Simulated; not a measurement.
Values are calculated unless marked as measured or tabulated.
Fractional charge and spin in the 7s shell of lawrencium: the spin-up occupation runs from 0 to 1 and the spin-down occupation from 0 to 1; the fullest corner is Lr+, [Rn] 5f14 7s(up 1, down 1). Level of theory: scalar-relativistic Kohn-Sham, r2SCAN, spin-polarised, spherical densities, finite nucleus; meta-GGA in the generalised Kohn-Sham scheme; Fermi nuclear charge, rms radius of each element as measured or else 0.836 A^(1/3) + 0.57 fm (a radial shooting solver on a logarithmic mesh with Libxc functionals). Energy (eV) minus the two flat planes that join the four corners (they meet along the diagonal where the two added fractions sum to one electron); zero is where a piecewise linear energy would lie.

down \ up,0,0.5,1
0,0.000,-0.705,0.000
0.5,-0.705,0.492,-0.656
1,0.000,-0.656,0.000

Corners above the fullest one (they belong to Lr2+ and the next ion): (up 1, down 0) 14.219 eV, (up 0, down 1) 14.219 eV, (up 0, down 0) 35.856 eV. With half an added electron in each spin the energy lies 0.492 eV from the planes (fractional-spin error, the static-correlation error of a stretched bond), and with half an added electron in spin up alone -0.705 eV (fractional-charge error). For a frontier s shell over closed shells the exact functional lies on the planes.

Run times: 6 timed runs behind this needed 0.34 to 0.38 s of wall time each (median 0.36 s), on one thread (processor not recorded).
